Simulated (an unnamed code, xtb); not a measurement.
# Redistribution: C2H6OSi + SiH(CH3)(SiH3)2 → C2H8Si2 + SiH(CH3)(OH)(SiH3)

Species: C2H6OSi `C=C[SiH2]O`, singlet; SiH(CH3)(SiH3)2, singlet; C2H8Si2 `C=C[SiH2][SiH3]`, singlet; SiH(CH3)(OH)(SiH3), singlet. The partners trade OH for SiH3; both sit on Si, so the bond types are kept.

Shapes, held fixed at every level: PBE0-D4/def2-TZVP. Flexible molecules stand in one conformer, not always the lowest. Programs: unnamed code, xtb 6.7.1. The zero-point and thermal change to 298 K, harmonic and unscaled (PBE0-D4/def2-TZVP), is -1.5 kJ/mol.

```
                level                   kind  ΔH(298 K) (kJ/mol)  less CCSD(T)/CBS estimate core time (sum over the molecules)
             GFN1-xTB         semi-empirical                +4.8                       -4.6                                  –
          HF/def2-SVP           Hartree–Fock               +10.4                       +1.0                                  –
     SPW92/def2-TZVPP                    LDA                +7.6                       -1.8                               23 s
   PBE0-D4/def2-TZVPP          global hybrid                +9.6                       +0.2                               50 s
r2SCAN0-D4/def2-TZVPP          global hybrid               +10.4                       +1.0                               77 s
    B2PLYP/def2-TZVPP          double hybrid                +7.7                       -1.7                               91 s
       MP2/def2-TZVPP    perturbation theory               +11.1                       +1.7                                  –
   CCSD(T)/def2-TZVPP  coupled cluster or CI                +9.8                       +0.4                             25 min
 CCSD(T)/CBS estimate  coupled cluster or CI                +9.4                        0.0                             32 min
```

The highest level, CCSD(T)/CBS estimate, gives ΔH(298 K) = +9.4 kJ/mol; the levels span +4.8 to +11.1. The column of differences is taken from that level and isn't an error. No measured value is set beside it here. The CBS estimate extrapolates MP2 from def2-TZVPP and def2-QZVPP and adds CCSD(T) − MP2 in the triple-zeta set, cores frozen. Core time is wall time times threads, on shared x86 and Arm servers, and rough.

Timing: 45 of the runs behind this, on 1 to 4 threads of Arm Neoverse V2 or Intel Xeon Platinum 8259CL (Skylake/Cascade Lake), where recorded. Of these: CCSD(T)/def2-SVP single point in the unnamed code (4 runs, 10 to 14 atoms), 2.4 to 6.5 s each on 2 to 4 threads; r2SCAN0-D4/def2-TZVPP single point in the unnamed code (4 runs, 10 to 14 atoms), 3.1 to 9.5 s each on 2 to 4 threads; PBE0-D4/def2-TZVP vibrational analysis in the unnamed code (4 runs, 10 to 14 atoms), 1.8 to 4 min each on 2 to 4 threads. Each time covers all that its run computed. Some hosts were shared, and the unnamed code was a development build.
